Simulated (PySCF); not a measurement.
# Electron correlation in Po⁺ (polonium, charge +1)

[Xe] 4f14 5d10 6s2 6p2 6d1, one real determinant (an excited configuration). Computed with PySCF 2.14 in aug-cc-pwCVTZ-DK3 (11s10p8d5f1g, 125 functions), with scalar relativity by spin-free X2C-1e. Frozen: [Xe] 4f14 5d10; 5 electrons correlated.

MP2 pair energies summed by pair of shells (mhartree):

```json
{"pair": "6s-6p", "energy": "-24.88", "share (%)": "43.7"}
{"pair": "6s-6s", "energy": "-11.98", "share (%)": "21.0"}
{"pair": "6s-6d", "energy": "-9.87", "share (%)": "17.3"}
{"pair": "6p-6d", "energy": "-6.31", "share (%)": "11.1"}
{"pair": "6p-6p", "energy": "-3.90", "share (%)": "6.8"}
```

Total MP2 correlation energy: -56.94 mhartree.

Same-spin part -15.49 and opposite-spin part -41.45 mhartree; SCS-MP2 scales them by 1/3 and 6/5 to -54.90 mhartree.

The reference is one real determinant that mixes LS terms of this configuration.

Spin-orbit coupling is strong in this species, so the high-spin LS determinant is a model state.
